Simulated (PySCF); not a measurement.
Geometry:
| atom | x (Å) | y (Å) | z (Å) |
| --- | --- | --- | --- |
| C1 | -2.154 | -2.089 | 0.932 |
| C2 | -1.394 | -0.895 | 0.453 |
| C3 | -1.964 | 0.554 | 0.317 |
| C4 | -0.679 | 1.124 | 0.989 |
| C5 | -0.010 | 1.261 | -0.411 |
| C6 | -1.294 | 0.687 | -1.083 |
| C7 | -0.724 | -0.757 | -0.950 |
| C8 | 0.565 | -0.187 | -0.277 |
| C9 | 1.959 | -0.594 | -0.613 |
| C10 | 2.418 | -2.032 | -0.281 |
| C11 | 3.784 | -1.458 | 0.138 |
| C12 | 3.124 | -0.072 | 0.258 |
| C13 | -0.108 | -0.319 | 1.128 |
| H14 | -3.027 | -2.289 | 0.288 |
| H15 | -2.522 | -1.941 | 1.961 |
| H16 | -1.518 | -2.990 | 0.927 |
| H17 | -2.995 | 0.847 | 0.560 |
| H18 | -0.661 | 1.889 | 1.776 |
| H19 | 0.561 | 2.130 | -0.763 |
| H20 | -1.777 | 1.098 | -1.979 |
| H21 | -0.738 | -1.528 | -1.733 |
| H22 | 2.155 | -0.372 | -1.678 |
| H23 | 2.390 | -2.782 | -1.086 |
| H24 | 1.863 | -2.430 | 0.584 |
| H25 | 4.508 | -1.491 | -0.692 |
| H26 | 4.267 | -1.879 | 1.033 |
| H27 | 3.684 | 0.806 | -0.099 |
| H28 | 2.785 | 0.127 | 1.287 |
| H29 | 0.366 | -0.735 | 2.028 |

Method: shieldings: GIAO PBE0/pcSseg-1, B3LYP/pcJ-1 coupling constants (without the spin–dipole term), PBE0-D3(BJ)/def2-SVP structure, in PySCF 2.14.0 with density-fitted response routines (no solvent, single conformer, no relativistic terms, averaged over atoms made equivalent by symmetry, fast rotation or ring inversion).

Chemical shifts δ = σref − σ; TMS for ¹H, all at this level.

The spectrum was simulated from the full spin Hamiltonian at 600 MHz with 1.2 Hz Lorentzian lines, from shifts rounded to 0.01 ppm and J to 0.1 Hz, couplings under 1 Hz left out.

Problem. List the maxima of its ¹H spectrum with integrals.

Solution. 
Maxima in Hz from TMS (height), grouped by integral:
4H: 2125.0 (2), 2120.2 (5), 2117.0 (6), 2114.7 (7), 2112.3 (6), 2110.0 (2), 2103.8 (2), 2101.3 (3), 2099.8 (4), 2097.2 (11), 2092.0 (24), 2089.2 (15), 2087.1 (14)
2H: 1955.0 (7), 1952.7 (13), 1949.8 (14), 1947.2 (12), 1945.0 (7)
1H: 1447.1 (2), 1438.6 (3), 1437.5 (3), 1436.2 (2), 1432.1 (2), 1430.5 (3), 1428.3 (5), 1426.4 (3), 1420.1 (3), 1418.8 (3), 1418.0 (3), 1409.4 (2)
1H: 1114.4 (2), 1106.2 (2), 1104.6 (3), 1104.2 (3), 1102.5 (3), 1095.5 (4), 1093.6 (3), 1083.5 (3)
5H: 1023.6 (2), 1022.7 (2), 1020.7 (2), 1013.9 (7), 1012.2 (7), 1010.7 (6), 1008.2 (2), 1003.2 (10), 998.7 (2), 996.1 (3), 994.9 (4), 993.8 (3), 990.1 (2), 987.9 (3), 984.9 (2), 979.0 (5), 978.0 (5), 976.0 (5), 973.9 (3), 970.9 (2), 967.2 (8), 965.2 (6), 962.8 (2), 961.2 (3), 957.9 (12), 954.0 (6), 949.4 (8), 939.9 (3)
3H: 726.0 (100)

Problem. Summarise it as multiplets with assignments.

Solution. ¹H NMR (600 MHz, computed): δ 3.53 (m, 1H, H19), 3.49 (m, 2H, H18/H20), 3.48 (m, 1H, H17), 3.25 (m, 2H, H21/H29), 2.38 (m, 1H, H22), 1.83 (m, 1H, H25), 1.68 (m, 2H, H23/H27), 1.61 (m, 2H, H24/H28), 1.58 (m, 1H, H26), 1.21 (s, 3H, H14/H15/H16). These are first-order names; overlap and second-order distortion can hide them in the list.

Multiplet labels drop couplings under 1 Hz and merge nearly equal ones. Couplings among chemically equivalent protons are left out too, so labels in AA′BB′ or AA′XX′ sets are apparent multiplicities. Unscaled 3J(H,H) at this level run about 10 % above measured values. Only one conformer was computed, so three-bond couplings in flexible chains and rings are approximate.

Wall times with 29 atoms in the input: PBE0/pcSseg-1 NMR shielding, 55 s; B3LYP/pcJ-1 indirect spin-spin coupling, 2.8 min. They ran on 2 threads of Intel Xeon 6975P-C. Each time covers all that its run computed. The hosts were shared, so the times are rough.
